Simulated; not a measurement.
Question: Species: At III. Configuration: [Hg] 6p3. All-electron calculation, Dirac Kohn-Sham, PBE, spin-unpolarised, spherical densities, point nucleus; open shells fill j = l - 1/2 first. Program: a radial shooting solver on a logarithmic mesh with Libxc functionals. Some entries of the table are withheld. Estimate them.

orbital  occ.  eigenvalue (eV)  <r> (bohr)  r(max) (bohr)
1s1/2       2        -95776.79     0.01528       0.009289
2s1/2       2        -17361.17     0.06355        0.05453
2p1/2       2        -16692.75         (1)            (2)
2p3/2       4        -14091.98         (3)            (4)
3s1/2       2        -4248.965      0.1652         0.1535
3p1/2       2        -3947.038      0.1559         0.1428
3p3/2       4        -3360.716      0.1728         0.1590
3d3/2       4        -2870.833         (5)         0.1231
3d5/2       6        -2747.592         (6)         0.1275
4s1/2       2        -1014.619      0.3630         0.3439
4p1/2       2        -882.2722      0.3632            (7)
4p3/2       4        -735.8523      0.3983            (8)
4d3/2       4        -521.8273      0.4000            (9)
4d5/2       6        -494.5343      0.4110           (10)
4f5/2       6        -215.6676      0.4149         0.3254
4f7/2       8        -209.1736      0.4208         0.3298
5s1/2       2        -204.0913      0.7892         0.7370
5p1/2       2        -156.8639      0.8348         0.7676
5p3/2       4        -127.0423      0.9203         0.8421
5d3/2       4         -59.9940       1.099         0.9498
5d5/2       6         -56.0649       1.136         0.9776
6s1/2       2         -36.5639       1.893          1.697
6p1/2       2         -25.3563       2.192          1.922
6p3/2       1         -21.6369       2.444          2.144

Answer: 
(1) 2p1/2 <r> (bohr): 0.05196
(2) 2p1/2 r(max) (bohr): 0.03964
(3) 2p3/2 <r> (bohr): 0.06126
(4) 2p3/2 r(max) (bohr): 0.04771
(5) 3d3/2 <r> (bohr): 0.1498
(6) 3d5/2 <r> (bohr): 0.1549
(7) 4p1/2 r(max) (bohr): 0.3409
(8) 4p3/2 r(max) (bohr): 0.3733
(9) 4d3/2 r(max) (bohr): 0.3632
(10) 4d5/2 r(max) (bohr): 0.3729

Cost: the run behind this took 0.27 s of wall time on one thread (processor not recorded).
